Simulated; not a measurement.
Results of a calculation; reference values are marked as such.
All-electron atom: Hs3+ in [Rn] 5f14 6d(up 4, down 0) 7s(up 0.5, down 0.5) (fractional occupations, a model configuration).

Level of theory: non-relativistic Kohn-Sham, LDA (Slater exchange, Perdew-Wang correlation), spin-polarised, spherical densities, point nucleus; relativity is left out, which matters for an element this heavy (a radial shooting solver on a logarithmic mesh with Libxc functionals).

Energy parts (eV):
total: -1021649.86
kinetic: 1021415.27
electron-nucleus: -2420032.39
Hartree: 392022.21
exchange-correlation: -15054.94

Orbitals (lengths in bohr, moments of r in powers of bohr; r(max) is where P^2 peaks):
orbital  occ.  eigenvalue (eV)      <r^2>    r(max)
1s up       1        -140112.1  0.0002614  0.009296
1s down     1        -140112.1  0.0002614  0.009296
2s up       1        -25136.43   0.003966   0.05008
2s down     1        -25136.28   0.003966   0.05008
2p up       3        -24455.49   0.002899   0.03867
2p down     3        -24455.36   0.002899   0.03867
3s up       1        -6705.697    0.02332    0.1340
3s down     1        -6705.620    0.02332    0.1340
3p up       3        -6359.285    0.02110    0.1251
3p down     3        -6359.213    0.02110    0.1251
3d up       5        -5709.639    0.01573   0.09681
3d down     5        -5709.536    0.01573   0.09682
4s up       1        -1867.832    0.09924    0.2864
4s down     1        -1867.716    0.09924    0.2864
4p up       3        -1698.705    0.09799    0.2819
4p down     3        -1698.584    0.09798    0.2819
4d up       5        -1380.342    0.09355    0.2677
4d down     5        -1380.206    0.09355    0.2677
4f up       7        -932.0334    0.08063    0.2202
4f down     7        -931.9061    0.08063    0.2202
5s up       1        -460.0206     0.3843    0.5645
5s down     1        -459.7748     0.3843    0.5646
5p up       3        -387.5569     0.4070    0.5744
5p down     3        -387.3040     0.4068    0.5744
5d up       5        -256.5114     0.4667    0.5963
5d down     5        -256.2197     0.4660    0.5964
6s up       1         -95.7929      1.766     1.164
6s down     1         -93.8628      1.749     1.159
5f up       7         -92.3103     0.6784    0.6492
5f down     7         -91.7900     0.6718    0.6488
6p up       3         -73.0815      2.106     1.246
6p down     3         -70.9345      2.089     1.239
6d up       4         -38.1260      3.453     1.505
6d down     0         -35.7684      3.520     1.498
7s up     0.5         -27.6213      8.771     2.611
7s down   0.5         -26.3950      9.232     2.662

The highest occupied level is 7s down at -26.395 eV. The configuration is held as typed, so some empty levels lie below it. The spin density at the nucleus is -2.086 e/bohr^3 (1s -0.071, 2s -0.075, 3s -0.142, 4s -0.057, 5s 0.107, 6s -3.402, 7s 1.555). Summed over all electrons, <r^2> = 59.45 bohr^2, which gives a Langevin (diamagnetic) susceptibility term of -47.1 x 10^-6 cm^3/mol. The electron density at the nucleus is 9.131e+05 e/bohr^3. Spin moment in Bohr magnetons: 4. Virial ratio -V/T = 2.00023.

Cost: the run behind this needed 0.31 s (wall time) on one thread (processor not recorded).
